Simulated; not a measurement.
Polarisabilities and homonuclear dispersion coefficients (atomic units). Code: a radial shooting solver on a logarithmic mesh with Libxc functionals. Model: non-relativistic Kohn-Sham, PBE, spin-unpolarised, spherical densities, point nucleus. Response by self-consistent Sternheimer equations with the Hartree and adiabatic LDA kernel. For heavy and open-shell atoms this level of theory can miss by tens of per cent. "Uncoupled" leaves out the induced potential. Quadrupole and octupole values are given only where no p, d or f shell is open. The Sternheimer factor gamma scales a distant field gradient at the nucleus by 1 - gamma.

species      configuration  alpha1 (bohr^3)  alpha1, uncoupled  alpha2 (bohr^5)  alpha3 (bohr^7)     C6     C8  Sternheimer gamma  recommended alpha1
Pt       [Xe] 4f14 5d9 6s1            61.84              103.8                -                -  572.6      -                  -            48 +/- 4
Au+         [Xe] 4f14 5d10            12.69              20.52            86.61            641.7  92.44   2299              -51.1                   -
Hg2+        [Xe] 4f14 5d10            7.287              11.51            32.09            177.3  46.71  834.7              -46.5                   -
Tl3+        [Xe] 4f14 5d10            4.844              7.537            15.76            69.81  27.70  392.4              -42.3                   -
Pb4+        [Xe] 4f14 5d10            3.499              5.394            9.023            33.41  18.04  213.3              -38.6                   -
Bi5+        [Xe] 4f14 5d10            2.668              4.086            5.694            18.10  12.51  127.4              -35.4                   -
Po6+        [Xe] 4f14 5d10            2.112              3.220            3.842            10.69      -      -              -32.7                   -
At7+        [Xe] 4f14 5d10            1.719              2.612            2.721            6.720  6.793  54.34              -30.4                   -
Rn8+        [Xe] 4f14 5d10            1.429              2.166            1.999            4.435  5.226  37.76              -28.4                   -

Recommended values: Schwerdtfeger and Nagle, table of static dipole polarisabilities (2023 update), measured or computed.

Beside tabulated values, note that relativity, absent from the non-relativistic runs, is large for the heavy elements, and spin-unpolarised runs miss the spin-polarisation part of the exchange energy of open shells.

Run times: 9 timed runs behind this needed 0.82 to 0.99 s of wall time each (median 0.85 s), on one thread (processor not recorded).
